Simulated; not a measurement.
Stretching the Sn1–I3 bond in HISn (SMILES [SnH][I]) (multiplicity 1 held, fragments rigid). Energies count from the point at 2.758 Å.
Geometry at that point (charge 0, multiplicity 1):
```xyz
3

Sn     0.452     0.915     0.965
H      0.730     2.177    -0.263
I     -0.441    -0.904    -0.906
```

Restricted levels (R-, RO-) in cc, def2 and unpolarised 6-31G sets keep to the state of the molecule at rest. Active spaces are followed from a long bond inwards. Levels need not reach the same state.

Cores are frozen in the correlated methods. Filled d and f shells under p-block atoms count as core.

The values were computed with an electronic-structure code (Gaussian orbitals). Each number belongs to the level named beside it. In def2 rows elements past Kr take small-core potentials, without spin–orbit coupling.

R-PBE/def2-TZVPP gives 3.175 eV for the energy at R = 8.827 Å.

Q: Where do these levels fall relative to PBE: R-r2SCAN/def2-TZVPP, R-B3LYP/def2-TZVPP, R-wB97X-V/def2-TZVPP, R-MP2/def2-TZVPP, R-CCSD(T)/def2-TZVPP, SC-NEVPT2 on CASSCF(6,4)/def2-TZVPP, FIC-MRCISD+Q on CASSCF(6,4)/def2-TZVPP.

A: R-r2SCAN/def2-TZVPP 0.300; R-B3LYP/def2-TZVPP 0.287; R-wB97X-V/def2-TZVPP 1.675; R-MP2/def2-TZVPP 0.777; R-CCSD(T)/def2-TZVPP -4.925; SC-NEVPT2 on CASSCF(6,4)/def2-TZVPP -0.168; FIC-MRCISD+Q on CASSCF(6,4)/def2-TZVPP -0.286 eV. 4 of 7 lie above PBE; the widest gap is to R-CCSD(T)/def2-TZVPP. That value is a failure of the method, not the bond's true energy: coupled cluster on a restricted closed-shell reference turns over as the bond breaks, and here it falls below its own energy at 2.758 Å.

Doubts at one or more of the structures used: a restricted determinant that unrestricted orbitals would lower (R-PBE/def2-TZVPP, R-r2SCAN/def2-TZVPP, R-B3LYP/def2-TZVPP, R-wB97X-V/def2-TZVPP, R-MP2/def2-TZVPP, R-CCSD(T)/def2-TZVPP); other coupled-cluster roots lie near (R-CCSD(T)/def2-TZVPP); T1 above 0.05 (R-CCSD(T)/def2-TZVPP); active orbitals that take no part (SC-NEVPT2 on CASSCF(6,4)/def2-TZVPP, FIC-MRCISD+Q on CASSCF(6,4)/def2-TZVPP).

The program is an electronic-structure code.
